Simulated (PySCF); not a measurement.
Compound: C7H6F4.
Numbering: `[F:1][C@@H:2]1[CH:3]=[CH:4][CH2:5][CH:6]=[C:7]1[C:8]([F:9])([F:10])[F:11]` (hydrogens: H12 on C2; H13 on C3; H14 on C4; H15, H16 on C5; H17 on C6)

Method: PySCF, PBE0-D3(BJ)/def2-SVP geometry optimisation, gas phase; density fitting, grid level 1; the optimiser is geomeTRIC in internal coordinates, started from a GFN2-xTB structure with every atom displaced at random (about 0.01 Å).

The end geometry, which sets the zero of energy:
```
atom  x, y, z in Å
F1      0.4348    1.7184    1.5647
C2      0.2134    1.2449    0.2789
C3     -1.2451    1.3335   -0.0279
C4     -1.9815    0.2987   -0.4368
C5     -1.4200   -1.0686   -0.6368
C6      0.0168   -1.1839   -0.2670
C7      0.7524   -0.1509    0.1553
C8      2.1993   -0.3362    0.5160
F9      2.4106   -0.2074    1.8253
F10     2.9607    0.5810   -0.0993
F11     2.6576   -1.5396    0.1572
H12     0.7877    1.9140   -0.3890
H13    -1.6957    2.3201    0.1121
H14    -3.0471    0.4389   -0.6419
H15    -1.5523   -1.3864   -1.6890
H16    -2.0062   -1.8078   -0.0589
H17     0.4868   -2.1667   -0.3589
```

Question: These geometries come from the run, each turned onto the end geometry. Order them by energy, lowest first.
A.
```
atom  x, y, z in Å
F1      0.3084    1.6049    1.6817
C2      0.1983    1.2325    0.3474
C3     -1.2316    1.3390   -0.0711
C4     -1.9741    0.3109   -0.4841
C5     -1.4274   -1.0712   -0.6087
C6      0.0156   -1.1783   -0.2615
C7      0.7553   -0.1495    0.1640
C8      2.2139   -0.3289    0.4743
F9      2.4794   -0.1550    1.7683
F10     2.9544    0.5640   -0.2051
F11     2.6561   -1.5427    0.1395
H12     0.8211    1.9506   -0.2165
H13    -1.6697    2.3376    0.0067
H14    -3.0241    0.4675   -0.7550
H15    -1.5890   -1.4578   -1.6318
H16    -2.0050   -1.7649    0.0322
H17     0.4903   -2.1562   -0.3762
```
B.
```
atom  x, y, z in Å
F1      0.3121    1.5837    1.6772
C2      0.2054    1.2182    0.3429
C3     -1.2221    1.3434   -0.0715
C4     -1.9790    0.3075   -0.4669
C5     -1.4314   -1.0701   -0.6007
C6      0.0147   -1.1915   -0.2755
C7      0.7565   -0.1653    0.1507
C8      2.2133   -0.3337    0.4814
F9      2.4565   -0.1077    1.7701
F10     2.9396    0.5780   -0.2022
F11     2.6884   -1.5379    0.1678
H12     0.8303    1.9392   -0.2153
H13    -1.6614    2.3415    0.0105
H14    -3.0149    0.4709   -0.7632
H15    -1.6153   -1.4394   -1.6308
H16    -2.0043   -1.7635    0.0466
H17     0.4836   -2.1710   -0.4169
```
C.
```
atom  x, y, z in Å
F1      0.3301    1.6234    1.6617
C2      0.2014    1.2338    0.3337
C3     -1.2340    1.3428   -0.0631
C4     -1.9703    0.3091   -0.4761
C5     -1.4250   -1.0719   -0.6121
C6      0.0166   -1.1843   -0.2628
C7      0.7524   -0.1520    0.1607
C8      2.2095   -0.3284    0.4804
F9      2.4622   -0.1635    1.7790
F10     2.9512    0.5698   -0.1847
F11     2.6567   -1.5408    0.1406
H12     0.8172    1.9449   -0.2468
H13    -1.6743    2.3397    0.0266
H14    -3.0228    0.4604   -0.7341
H15    -1.5823   -1.4477   -1.6409
H16    -2.0077   -1.7702    0.0192
H17     0.4913   -2.1627   -0.3773
```
D.
```
atom  x, y, z in Å
F1      0.3650    1.6264    1.6248
C2      0.2013    1.2391    0.2885
C3     -1.2556    1.3399   -0.1061
C4     -1.9326    0.3138   -0.4743
C5     -1.4364   -1.0889   -0.5987
C6      0.0019   -1.1835   -0.2408
C7      0.7538   -0.1544    0.1446
C8      2.2178   -0.3184    0.4723
F9      2.4395   -0.3517    1.8122
F10     2.9513    0.6666   -0.0172
F11     2.6992   -1.4690   -0.0157
H12     0.8254    1.9581   -0.2758
H13    -1.6879    2.3402   -0.0194
H14    -3.0245    0.4415   -0.7263
H15    -1.5866   -1.4661   -1.6076
H16    -2.0128   -1.7332    0.0706
H17     0.4534   -2.1581   -0.3268
```

Answer: C (0.004 eV), A (0.007 eV), B (0.023 eV), D (0.192 eV).

In the order of the answer:

```json
{"step": "6", "E above end (eV)": "0.004", "largest force (eV/Å)": "0.04", "rms force component (eV/Å)": "0.010", "rms distance from end (Å)": "0.079", "rms bond change (Å)": "0.001", "bond most changed (Å)": "F1–C2 +0.002"}
{"step": "3", "E above end (eV)": "0.007", "largest force (eV/Å)": "0.17", "rms force component (eV/Å)": "0.041", "rms distance from end (Å)": "0.096", "rms bond change (Å)": "0.001", "bond most changed (Å)": "C8–F10 +0.003"}
{"step": "1", "E above end (eV)": "0.023", "largest force (eV/Å)": "0.76", "rms force component (eV/Å)": "0.175", "rms distance from end (Å)": "0.101", "rms bond change (Å)": "0.004", "bond most changed (Å)": "C8–F10 +0.010"}
{"step": "0", "E above end (eV)": "0.192", "largest force (eV/Å)": "4.71", "rms force component (eV/Å)": "0.938", "rms distance from end (Å)": "0.105", "rms bond change (Å)": "0.019", "bond most changed (Å)": "C3=C4 -0.051"}
```

What follows is the cost of the whole optimisation. On one thread, Intel Xeon Platinum 8488C (x86_64), no GPU, on a shared host, this took 3.8 min wall and 0.79 GiB of memory at its peak.
